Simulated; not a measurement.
Values are calculated unless marked as measured or tabulated.
Species: U27+. Configuration: [Kr] 4d10 4f14 5s2 5p3. Level of theory: non-relativistic Kohn-Sham, LDA (Slater exchange, Perdew-Wang correlation), spin-unpolarised, spherical densities, point nucleus; relativity is left out, which matters for an element this heavy (a radial shooting solver on a logarithmic mesh with Libxc functionals).

Unscreened Slater integrals over Kohn-Sham orbitals (cm^-1). Empty in this configuration: 5d.

\begin{tabular}{lr}
integral & value \\ \hline
F0(5p,5p) & 278950 \\
F2(5p,5p) & 150730 \\
F0(5p,5s) & 281870 \\
G1(5p,5s) & 195560 \\
F0(5p,4f) & 343210 \\
F2(5p,4f) & 108860 \\
G2(5p,4f) & 31428 \\
G4(5p,4f) & 30013 \\
F0(5p,4d) & 340550 \\
F2(5p,4d) & 113060 \\
G1(5p,4d) & 31590 \\
G3(5p,4d) & 32169 \\
F0(5p,5d) & 272900 \\
F2(5p,5d) & 145810 \\
G1(5p,5d) & 185030 \\
G3(5p,5d) & 118690 \\
F0(5s,5s) & 284940 \\
F0(5s,4f) & 348650 \\
G3(5s,4f) & 31954 \\
F0(5s,4d) & 345880 \\
G2(5s,4d) & 33668 \\
F0(5s,5d) & 275570 \\
G2(5s,5d) & 144570 \\
F0(4f,4f) & 586100 \\
F2(4f,4f) & 305800 \\
F4(4f,4f) & 198320 \\
F6(4f,4f) & 144680 \\
F0(4f,4d) & 564440 \\
F2(4f,4d) & 281100 \\
F4(4f,4d) & 182100 \\
G1(4f,4d) & 299960 \\
G3(4f,4d) & 202160 \\
G5(4f,4d) & 147070 \\
F0(4f,5d) & 332980 \\
F2(4f,5d) & 101530 \\
F4(4f,5d) & 51792 \\
G1(4f,5d) & 29279 \\
G3(4f,5d) & 31632 \\
G5(4f,5d) & 26852 \\
F0(4d,4d) & 553020 \\
F2(4d,4d) & 283360 \\
F4(4d,4d) & 191790 \\
F0(4d,5d) & 330370 \\
F2(4d,5d) & 105170 \\
F4(4d,5d) & 53722 \\
G0(4d,5d) & 25724 \\
G2(4d,5d) & 32438 \\
G4(4d,5d) & 27940 \\
F0(5d,5d) & 267420 \\
F2(5d,5d) & 142210 \\
F4(5d,5d) & 98714 \\
\end{tabular}

Derived for the open shells (J is the average intra-shell exchange parameter used in DFT+U). 5p: J = F2/5 = 30150 cm^-1.

Cost: the calculation behind this needed 0.13 s (wall time) on one thread (processor not recorded).
